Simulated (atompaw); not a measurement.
**Cutoff test, Dy (Z = 66), PAW (atompaw)**

```
Element                 : dysprosium
Generator               : atompaw 4.2.0.5
Type                    : PAW
Functional              : LDA (PW92)
Relativity              : scalar-relativistic
Frozen core             : [Xe]
Valence charge          : 12
Reference configuration : 4f10 5d0 6s1 6p0 (charge +1)
Partial waves           : 6s (bound): rc 3.00 bohr; 6s channel at 3.95 Ry: rc 3.00 bohr; 6p (bound, empty): rc 3.00 bohr; 6p channel at 1.35 Ry: rc 3.00 bohr; 5d (bound, empty): rc 3.00 bohr; 5d channel at 0.2 Ry: rc 3.00 bohr; 4f (bound): rc 1.40 bohr; 4f channel at 0.65 Ry: rc 1.40 bohr
Local potential         : bessel scheme, radius 2.00 bohr
Core correction         : smooth core density matched at 1.75 bohr
Augmentation charge     : sinc compensation charge, radius 2.25 bohr; PAW radius 3.00 bohr; waves and projectors: custom polynom gramschmidtortho
```

The pseudo-atom Hamiltonian at the reference potential is diagonalised in spherical Bessel functions j_l(qr) that vanish at 20 bohr, with q² up to the cutoff. All-electron valence levels (Ry): 6s -0.6698, 6p -0.4091, 5d -0.5239, 4f -0.7229.

Problem. How do the lowest levels (Ry) of each channel move with the cutoff, and are there ghosts?

Solution.

```
cutoff (Ry)      s #1     s #2     s #3     p #1     p #2     p #3     d #1     f #1     f #2  Σ f·Δε (mRy)
          8  -23.2052  -0.6695  -0.2045  -2.0768  -0.4089  -0.1311  -0.5209  -0.0744   0.0175        6484.9
         21  -33.7276  -0.6698  -0.2048  -2.2568  -0.4091  -0.1312  -0.5239  -0.0749   0.0164        6480.1
         40  -33.7954  -0.6698  -0.2048  -2.2570  -0.4091  -0.1312  -0.5239  -0.5463  -0.0730        1765.6
         70  -33.8030  -0.6698  -0.2048  -2.2570  -0.4091  -0.1312  -0.5239  -0.7177  -0.0734          52.3
        110  -33.8043  -0.6698  -0.2048  -2.2570  -0.4091  -0.1312  -0.5239  -0.7225  -0.0734           4.1
        200  -33.8044  -0.6698  -0.2048  -2.2570  -0.4091  -0.1312  -0.5239  -0.7228  -0.0734           0.4
        400  -33.8044  -0.6698  -0.2048  -2.2570  -0.4091  -0.1312  -0.5239  -0.7229  -0.0734           0.0
```

Result: ghost states, extra bound levels that the all-electron valence spectrum of the same l lacks: s at -459.9 eV, p at -30.7 eV (a true bound ghost makes a file unfit for plane-wave use); 10 mRy is reached at 100 Ry and 1 mRy at 160 Ry.

Run time: the atompaw run behind this took 20 s on one thread (processor not recorded).
